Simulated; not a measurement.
Input file:

```yaml
crystal:
  periodic: [false, false, false]
  atoms:
    - { symbol: W, position_ang: [-0.062732, -0.322664, -0.101493] }
    - { symbol: H, position_ang: [0.079339, 0.2389, 1.493669] }
    - { symbol: O, position_ang: [1.747752, -0.63331, 0.151333] }
    - { symbol: H, position_ang: [2.325997, -0.227046, 0.788111] }
    - { symbol: F, position_ang: [0.238824, 1.661805, -0.10951] }
    - { symbol: O, position_ang: [-1.857716, -0.110908, 0.27144] }
    - { symbol: H, position_ang: [-2.481276, -0.228406, 0.973502] }
    - { symbol: O, position_ang: [-0.311445, -2.174671, 0.044894] }
    - { symbol: H, position_ang: [0.386402, -2.812836, 0.092734] }
    - { symbol: O, position_ang: [-0.059373, 0.122091, -1.916892] }
    - { symbol: H, position_ang: [0.078894, 0.996146, -2.258825] }
    - { symbol: F, position_ang: [1.80477, 1.382313, 1.686094] }
    - { symbol: H, position_ang: [1.177963, 1.703786, 1.091045] }
basis:
  gaussian: { orbitals: def2-SVP }
hamiltonian:
  xc: hf
relax:
  f_tol: 0.03
  max_steps: 50
output:
  orbitals: {}
```

Command:

```bash
$ dft run input.yaml --threads 4 --pin off --max-ram 5120MiB --backend cpu --events-out ev --progress --plain --runs-dir out
```

Hardware: 4 threads of Intel(R) Xeon(R) Platinum 8488C (Sapphire Rapids) (shared host).

**Question.** Roughly how long does this run take, and how much memory?

**Answer.** 25 s, with a peak of 0.43 GiB, for 14 ionic steps.
